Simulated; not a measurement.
Values are calculated unless marked as measured or tabulated.
Si3+, configuration [He] 2s2 2p4 3s1 4s2 (not the ground configuration).

Code: a radial shooting solver on a logarithmic mesh with Libxc functionals. Model: Dirac Kohn-Sham, PBE, spin-unpolarised, spherical densities, finite nucleus; open shells fill j = l - 1/2 first; Fermi nuclear charge, rms radius 3.1224 fm.

Energy parts (eV):
total: -7547.849
kinetic: 7575.173
electron-nucleus: -17190.396
Hartree: 2546.447
exchange-correlation: -479.074

Orbitals (lengths in bohr, moments of r in powers of bohr; <r^-3> diverges for s and p1/2):
orbital  occ.  eigenvalue (eV)   <r^-3>      <r^4>   <1/r>
1s1/2       2        -1904.526        -  0.0007143   13.65
2s1/2       2        -231.5824        -     0.2049   2.741
2p1/2       2        -191.1120        -     0.1811   2.657
2p3/2       2        -190.3415    56.33     0.1834   2.644
3s1/2       1         -57.5263        -      11.51  0.9105
3p1/2       0         -47.4429        -      14.99  0.8447
3p3/2       0         -47.3284    8.366      15.11  0.8423
3d3/2       0         -33.7228   0.7743      20.90  0.7134
3d5/2       0         -33.7113   0.7719      20.93  0.7130
4s1/2       2         -23.0275        -      217.1  0.4149
4f5/2       0         -12.7773  0.04290      398.3  0.2987
4f7/2       0         -12.7767  0.04288      398.3  0.2987
5s1/2       0         -11.0919        -       2150  0.2307

The highest occupied level is 4s1/2 at -23.027 eV. The configuration is held as typed, so some empty levels lie below it. Summed over all electrons, <r^2> = 29.63 bohr^2, which gives a Langevin (diamagnetic) susceptibility term of -23.5 x 10^-6 cm^3/mol.

Run time: the calculation behind this needed 0.07 s on one thread (processor not recorded).
